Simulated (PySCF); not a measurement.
Isomers of C2H6GeSi, mass 131.945 u with the commonest isotopes. Level of theory: PBE0-D3(BJ)/def2-SVP geometry optimisation, gas phase (PySCF 2.14.0). One conformer each, none proved a minimum here; rigid rotors.

Question: Order these by rotational constant C, smallest first.
A. `[SiH3]C#[C][GeH3]`
B. `C#C[SiH2][GeH3]`
C. `C#[C][GeH2][SiH3]`

Answer: A (844.3 MHz), B (1302 MHz), C (1598 MHz).

Question: Order these by radius of gyration √(Σ m r²/M), largest first.
A. `C#C[SiH2][GeH3]`
B. `[SiH3][GeH2][C]#C`
C. `[SiH3]C#[C][GeH3]`

Answer: C (2.141 Å), A (1.729 Å), B (1.563 Å).

Question: Order these by rotational constant B, smallest first.
A. `C#C[SiH2][GeH3]`
B. `[SiH3]C#[C][GeH3]`
C. `C#[C][GeH2][SiH3]`

Answer: B (844.3 MHz), A (1500 MHz), C (2093 MHz).

```tsv
SMILES	point group	Ia (u·Å²)	Ib (u·Å²)	Ic (u·Å²)	κ	μa (D)	μb (D)	μc (D)
[SiH3]C#[C][GeH3]	near C3v	12.37	598.61	598.61	-1.00	0.50	0.00	0.01
C#C[SiH2][GeH3]	Cs	63.49	336.99	388.23	-0.94	0.28	0.33	0.00
C#[C][GeH2][SiH3]	near Cs	87.16	241.41	316.23	-0.76	0.16	0.16	0.00
```

Timing: 3 timed runs behind this (PBE0-D3(BJ)/def2-SVP geometry optimisation; inputs of 10 atoms) needed 17 s of wall time each, on one thread (processor not recorded).
